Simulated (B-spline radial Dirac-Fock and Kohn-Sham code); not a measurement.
**Subshell photoionisation cross sections of No⁶⁺ against photon energy**

System: the No⁶⁺ ion, [Rn] 5f10.

These are calculated numbers from a radial atomic solver; the model is independent-particle photoionisation in a Dirac-Hartree-Slater potential with a Latter tail, all multipoles, thresholds from Dirac-Fock ΔSCF. Values are in kb; a dash marks an energy below the computed threshold.

| hν (eV) | 2s | 2p1/2 | 4p1/2 | 5d5/2 | 5f5/2 |
| --- | --- | --- | --- | --- | --- |
| 113 | – | – | – | – | 8790 |
| 143 | – | – | – | – | 3930 |
| 212 | – | – | – | – | 289 |
| 214 | – | – | – | – | 264 |
| 239 | – | – | – | – | 84.6 |
| 460 | – | – | – | 172 | 165 |
| 563 | – | – | – | 171 | 171 |
| 665 | – | – | – | 162 | 155 |
| 1060 | – | – | – | 110 | 82.6 |
| 2270 | – | – | 12.9 | 35.1 | 14.7 |
| 2460 | – | – | 12.6 | 30.3 | 11.8 |
| 2590 | – | – | 12.3 | 27.5 | 10.3 |
| 5350 | – | – | 6.53 | 5.73 | 1.11 |
| 6560 | – | – | 5.01 | 3.46 | 0.550 |
| 10600 | – | – | 2.35 | 0.948 | 0.0954 |
| 21000 | – | – | 0.645 | 0.118 | 0.00627 |
| 25800 | – | – | 0.419 | 0.0601 | 0.00265 |
| 36800 | 2.14 | 3.74 | 0.190 | 0.0179 | 0.000580 |
| 55400 | 0.976 | 1.33 | 0.0725 | 0.00419 | 9.68e-05 |
| 130000 | 0.153 | 0.135 | 0.00837 | 0.000183 | 2.31e-06 |
| 157000 | 0.0992 | 0.0808 | 0.00512 | 9.17e-05 | 1.03e-06 |

At 157000 eV the multipoles beyond E1 give 15.1 % of 2s, 37.9 % of 2p1/2, 35.8 % of 4p1/2, 66.6 % of 5d5/2, 82.0 % of 5f5/2.

Run: 12 s of CPU time on 1 thread of Intel(R) Xeon(R) Platinum 8375C CPU @ 2.90GHz (shared host), peak memory 0.45 GiB.
